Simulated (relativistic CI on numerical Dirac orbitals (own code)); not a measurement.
# No76+: computed level list

These numbers are calculated, not measured: Dirac-Coulomb-Breit CI, orbitals from a KLI potential per configuration, a model potential for QED, unscaled Slater integrals (own radial code, finite nucleus).

CI space (outside the closed core [Ne]): 3s2.3p6.3d8, 3s2.3p5.3d9, 3s2.3p4.3d10, 3s.3p6.3d9, 3p6.3d10, 3s.3p5.3d10, 3s2.3p6.3d7.4s, 3s2.3p6.3d7.4p, 3s2.3p4.3d9.4s, 3s2.3p6.3d7.4d, 3s2.3p5.3d8.4s, 3s2.3p6.3d7.4f, 3s2.3p4.3d9.4p, 3s2.3p6.3d6.4s2, 3s2.3p4.3d9.4d, 3s2.3p5.3d8.4p. Levels of other configurations are missing.

The lowest level is 3s2.3p6.3d8 3F_4, with 83 % of that term; Hund's rules for 3s2.3p6.3d8 give 3F with J = 4, in agreement.

| No. | Configuration | Term | J | E (Ry) | % | Next component (%) | Landé g | Lifetime (s) |
| --- | --- | --- | --- | --- | --- | --- | --- | --- |
| 1 | 3s2.3p6.3d8 | 3F | 4 | 0.000 | 83 | 17 1G | 1.183 |  |
| 2 | 3s2.3p6.3d8 | 1D | 2 | 1.056 | 48 | 44 3P | 1.170 | 7.39e+00 |
| 3 | 3s2.3p6.3d8 | 1S | 0 | 3.460 | 56 | 44 3P |  | 2.89e-02 |
| 4 | 3s2.3p6.3d8 | 3F | 3 | 22.614 | 100 |  | 1.059 | 2.89e-09 |
| 5 | 3s2.3p6.3d8 | 3P | 2 | 23.711 | 51 | 27 3F | 1.139 | 5.10e-09 |
| 6 | 3s2.3p6.3d8 | 1G | 4 | 24.137 | 83 | 17 3F | 1.019 | 1.15e-08 |
| 7 | 3s2.3p6.3d8 | 3P | 1 | 24.388 | 100 |  | 1.479 | 3.94e-09 |
| 8 | 3s2.3p6.3d8 | 3F | 2 | 46.025 | 65 | 30 1D | 0.785 | 1.96e-09 |
| 9 | 3s2.3p6.3d8 | 3P | 0 | 48.813 | 56 | 44 1S |  | 1.76e-09 |
| 10 | 3s2.3p5.3d9 | 3F° | 4 | 63.988 | 100 |  | 1.226 | 5.07e-13 |
| 11 | 3s2.3p5.3d9 | 1D° | 2 | 65.135 | 49 | 40 3P° | 1.176 | 2.28e-13 |
| 12 | 3s2.3p5.3d9 | 3D° | 3 | 66.922 | 74 | 22 1F° | 1.226 | 1.16e-13 |
| 13 | 3s2.3p5.3d9 | 1P° | 1 | 68.191 | 58 | 33 3P° | 1.096 | 1.59e-13 |
| 14 | 3s2.3p5.3d9 | 3D° | 2 | 88.258 | 54 | 18 3F° | 1.050 | 1.70e-13 |
| 15 | 3s2.3p5.3d9 | 3P° | 0 | 89.224 | 100 |  |  | 1.81e-13 |
| 16 | 3s2.3p5.3d9 | 3F° | 3 | 89.269 | 54 | 42 1F° | 1.032 | 1.71e-13 |
| 17 | 3s2.3p5.3d9 | 3P° | 1 | 89.290 | 51 | 42 3D° | 1.020 | 1.65e-13 |
| 18 | 3s2.3p4.3d10 | 3P | 2 | 131.680 | 67 | 33 1D | 1.310 | 8.25e-14 |
| 19 | 3s2.3p4.3d10 | 1S | 0 | 134.055 | 66 | 34 3P |  | 7.84e-14 |
| 20 | 3s2.3p5.3d9 | 3P° | 2 | 185.563 | 48 | 36 3D° | 1.270 | 1.18e-14 |
| 21 | 3s2.3p5.3d9 | 3F° | 3 | 186.208 | 42 | 36 1F° | 1.083 | 1.12e-14 |
| 22 | 3s2.3p5.3d9 | 3F° | 2 | 206.350 | 74 | 20 1D° | 0.738 | 2.42e-14 |
| 23 | 3s2.3p5.3d9 | 3D° | 1 | 210.240 | 49 | 34 1P° | 0.813 | 9.92e-15 |
| 24 | 3s.3p6.3d9 | 3D | 3 | 214.933 | 100 |  | 1.308 | 1.05e-14 |
| 25 | 3s.3p6.3d9 | 1D | 2 | 216.330 | 55 | 45 3D | 1.055 | 1.06e-14 |
| 26 | 3s.3p6.3d9 | 3D | 1 | 237.942 | 100 |  | 0.476 | 1.07e-14 |
| 27 | 3s.3p6.3d9 | 3D | 2 | 238.499 | 55 | 42 1D | 1.069 | 1.25e-14 |
| 28 | 3s2.3p4.3d10 | 3P | 1 | 250.916 | 100 |  | 1.478 | 1.02e-14 |
| 29 | 3s2.3p4.3d10 | 1D | 2 | 252.474 | 65 | 31 3P | 1.129 | 8.61e-15 |
| 30 | 3s2.3p6.3d7.4s | 5F | 5 | 255.868 | 52 | 40 3G | 1.268 | 2.61e-11 |
| 31 | 3s2.3p6.3d7.4s | 3F | 4 | 256.293 | 42 | 22 1G | 1.106 | 5.57e-12 |
| 32 | 3s2.3p6.3d7.4s | 3P | 2 | 257.562 | 51 | 18 3D | 1.388 | 1.04e-11 |
| 33 | 3s2.3p6.3d7.4s | 1P | 1 | 257.731 | 32 | 31 3P | 0.982 | 6.61e-12 |
| 34 | 3s2.3p6.3d7.4s | 3D | 3 | 258.435 | 53 | 21 5P | 1.322 | 7.52e-12 |
| 35 | 3s2.3p6.3d7.4s | 1D | 2 | 258.690 | 32 | 22 3D | 1.052 | 4.53e-12 |
| 36 | 3s2.3p6.3d7.4p | 3F° | 4 | 268.335 | 34 | 27 5D° | 1.241 | 8.41e-12 |
| 37 | 3s2.3p6.3d7.4p | 3G° | 5 | 268.508 | 36 | 17 3H° | 1.134 | 1.02e-11 |
| 38 | 3s2.3p6.3d7.4p | 3P° | 1 | 269.953 | 30 | 22 3D° | 1.320 | 7.63e-12 |
| 39 | 3s2.3p6.3d7.4p | 3D° | 2 | 270.022 | 29 | 23 3F° | 1.051 | 1.09e-11 |
| 40 | 3s2.3p6.3d7.4p | 3P° | 2 | 270.850 | 29 | 27 3D° | 1.277 | 5.50e-12 |
| 41 | 3s2.3p6.3d7.4p | 3F° | 3 | 270.953 | 27 | 23 3D° | 1.098 | 7.49e-12 |
| 42 | 3s2.3p6.3d7.4s | 5F | 4 | 278.705 | 72 | 11 1G | 1.255 | 1.87e-11 |
| 43 | 3s2.3p6.3d7.4s | 3F | 3 | 278.985 | 46 | 33 5F | 1.052 | 7.18e-12 |
| 44 | 3s.3p5.3d10 | 3P° | 2 | 279.069 | 100 |  | 1.472 | 1.91e-14 |
| 45 | 3s2.3p6.3d7.4s | 5F | 5 | 279.289 | 41 | 26 3H | 1.191 | 1.69e-11 |
| 46 | 3s2.3p6.3d7.4s | 3F | 4 | 279.588 | 40 | 37 3H | 1.016 | 6.45e-12 |
| 47 | 3s2.3p6.3d7.4s | 5P | 2 | 280.014 | 34 | 22 3D | 1.282 | 9.23e-12 |
| 48 | 3s2.3p6.3d7.4s | 3D | 1 | 280.022 | 27 | 26 3P | 1.109 | 1.18e-11 |
| 49 | 3s2.3p6.3d7.4s | 5P | 3 | 280.147 | 53 | 25 3D | 1.442 | 1.92e-11 |
| 50 | 3s2.3p6.3d7.4s | 3H | 6 | 280.173 | 100 |  | 1.143 | 1.36e-11 |
| 51 | 3s2.3p6.3d7.4s | 3P | 1 | 280.393 | 48 | 23 5P | 1.485 | 7.01e-12 |
| 52 | 3s2.3p6.3d7.4s | 1H | 5 | 280.433 | 60 | 40 3H | 0.990 | 6.93e-12 |
| 53 | 3s2.3p6.3d7.4s | 3P | 0 | 280.562 | 100 |  |  | 5.56e-12 |
| 54 | 3s2.3p6.3d7.4s | 3P | 2 | 280.568 | 45 | 18 1D | 1.237 | 5.17e-12 |
| 55 | 3s2.3p6.3d7.4s | 3F | 4 | 281.267 | 65 | 17 3G | 1.153 | 1.03e-11 |
| 56 | 3s2.3p6.3d7.4s | 3F | 3 | 281.364 | 48 | 29 3G | 0.959 | 9.15e-12 |
| 57 | 3s2.3p6.3d7.4s | 1F | 3 | 281.719 | 41 | 30 3D | 1.145 | 7.67e-12 |
| 58 | 3s2.3p6.3d7.4s | 3F | 2 | 281.770 | 58 | 19 1D | 0.861 | 7.39e-12 |
| 59 | 3s.3p5.3d10 | 1P° | 1 | 283.132 | 64 | 36 3P° | 1.155 | 8.59e-15 |
| 60 | 3s2.3p6.3d7.4s | 3D | 1 | 283.869 | 89 | 5 1P | 0.514 | 6.28e-12 |
| 61 | 3s2.3p6.3d7.4s | 3D | 2 | 283.975 | 53 | 36 1D | 1.099 | 4.61e-12 |
| 62 | 3s2.3p6.3d7.4p | 5F° | 3 | 291.227 | 30 | 24 5D° | 1.210 | 5.93e-14 |
| 63 | 3s2.3p6.3d7.4p | 5G° | 4 | 291.235 | 35 | 23 3G° | 1.080 | 2.81e-13 |
| 64 | 3s2.3p6.3d7.4p | 3I° | 5 | 291.808 | 28 | 26 3G° | 1.055 | 3.05e-13 |
| 65 | 3s2.3p6.3d7.4p | 5D° | 4 | 291.967 | 24 | 24 3F° | 1.146 | 2.46e-14 |
| 66 | 3s2.3p6.3d7.4p | 3F° | 2 | 292.418 | 30 | 19 5G° | 0.980 | 1.67e-13 |
| 67 | 3s2.3p6.3d7.4p | 3D° | 1 | 292.424 | 38 | 28 5D° | 0.978 | 1.22e-13 |
| 68 | 3s2.3p6.3d7.4p | 5P° | 2 | 292.525 | 20 | 19 3D° | 1.422 | 2.91e-13 |
| 69 | 3s2.3p6.3d7.4p | 3P° | 0 | 292.610 | 43 | 40 5D° |  | 1.13e-11 |
| 70 | 3s2.3p6.3d7.4p | 3I° | 6 | 292.635 | 39 | 33 1I° | 1.031 | 1.14e-11 |

Energies count from the lowest computed level; ° marks odd parity; lifetimes are radiative, by E1, M1, E2, M2 decay to levels of this space only.

The mean weight of the leading LS term, summed over parents, in these 70 levels is 56 %, and that of the leading jj configuration (from the same eigenvectors) 100 %, so jj coupling describes them better and the LS labels are nominal.

At this charge energies of transitions that change n are usually good to better than 1 %, and those within a shell (Δn = 0) to a few per cent.

LS names give the leading component of a level, which can be under half, so a name can repeat, a term be missing and a line seem to break the LS rules.

Cost: the calculation behind this took 1.2 s (wall time) on one thread (processor not recorded).
